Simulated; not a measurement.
Reaction (substitution at a C–C bond): `COC(=O)C(F)(F)F` + `CCO` → `CCOC(F)(F)F` + `COC=O`

Isolated molecules relaxed with PBE0-D4/def2-TZVP; ΔE leaves out vibrations. CCSD(T)/CBS adds triple-zeta CCSD(T) − MP2 to the extrapolated MP2 energy (def2 sets, frozen cores). Functionals use def2-TZVPP. Each species was taken in one conformer, which may not be the lowest.

`COC(=O)C(F)(F)F`:

```xyz
11

C    -0.842    0.375   -1.641
O     0.213    0.165   -0.699
C    -0.176   -0.127    0.528
O    -1.297   -0.233    0.921
C     1.062   -0.323    1.431
F     1.793    0.792    1.468
F     0.691   -0.624    2.662
F     1.830   -1.308    0.965
H    -0.352    0.597   -2.585
H    -1.468    1.209   -1.324
H    -1.454   -0.523   -1.725
```

`CCO`:

Z-matrix (Å, degrees):
```
C
C 1 1.513
H 1 1.092 2 110.6
H 1 1.093 2 110.8 3 120.4
H 1 1.095 2 111.1 3 -120.1
O 2 1.413 1 112.9 3 56.8
H 2 1.099 1 110.2 3 -178.8
H 2 1.093 1 110.3 3 -60.9
H 6 0.961 2 108.2 1 58.8
```

`CCOC(F)(F)F`:

Cartesian coordinates in Å:
```
C 0.504 -0.866 1.502
C -0.324 -0.390 0.341
O 0.482 0.528 -0.414
C -0.087 1.051 -1.500
F -0.439 0.121 -2.402
F -1.201 1.747 -1.221
F 0.779 1.872 -2.073
H -0.076 -1.568 2.103
H 0.799 -0.028 2.137
H 1.406 -1.372 1.154
H -1.227 0.126 0.679
H -0.617 -1.221 -0.307
```

`COC=O`:

```xyz
8

C    -0.501    0.828   -0.342
O    -0.543   -0.335    0.485
C     0.564   -1.072    0.482
O     1.558   -0.840   -0.141
H    -0.333    0.550   -1.383
H    -1.469    1.310   -0.226
H     0.300    1.496   -0.021
H     0.424   -1.937    1.147
```

CCSD(T)/CBS gives -37.6 kJ/mol.

(1) Another level gave -44.5 kJ/mol. Which?
A. HF/def2-TZVPP
B. BHLYP-D4/def2-TZVPP
C. r2SCAN-D4/def2-TZVPP
D. BLYP/def2-TZVPP

Largest T1 diagnostic among the species: 0.015.

## Answers

(1) B. BHLYP-D4 -44.5, BLYP -35.3, r2SCAN-D4 -40.1, HF/def2-TZVPP -53.8 kJ/mol.

From BLYP to BHLYP (50 % exact exchange), in def2-TZVPP and without D4, ΔE moves by −10.1 kJ/mol. Leaving LDA and LC-ωPBE aside and taking each functional with its dispersion term where it has one, the values, not all of them listed here, spread over 13.6 kJ/mol, from BHLYP-D4 to revPBE-D4. LDA lies −5.6 kJ/mol from PBE without D4. In def2-TZVPP, CCSD(T) changes the Hartree–Fock value by +14.3 kJ/mol (the triples alone add +1.3 kJ/mol) and MP2 changes it by +15.4 kJ/mol.

CCSD(T)/CBS has its own doubt, a few kJ/mol and more with outer-core shells, so smaller differences from it don't rank the levels.

Wall-clock times of runs on species here (8 to 12 atoms): PBE-D4/def2-TZVPP single point (4 runs), 1.6 to 4.8 s each on 2 threads, plus one NVIDIA H100 GPU for 2 of the runs; BHLYP-D4/def2-TZVPP single point (4 runs), 1.8 to 4.2 s each on 2 threads, plus one NVIDIA H100 GPU for 2 of the runs; LC-wPBE/def2-TZVPP single point (2 runs), 2.3 to 5.5 s each on one NVIDIA H100 GPU, with 2 threads; PBE0-D4/def2-TZVP vibrational analysis (4 runs), 63 s to 1.7 min each on 2 threads, plus one NVIDIA H100 GPU for 2 of the runs. The processor was AMD EPYC 7R13 (where recorded). Some hosts and some GPUs were shared, so the times are rough. The program was a development build.
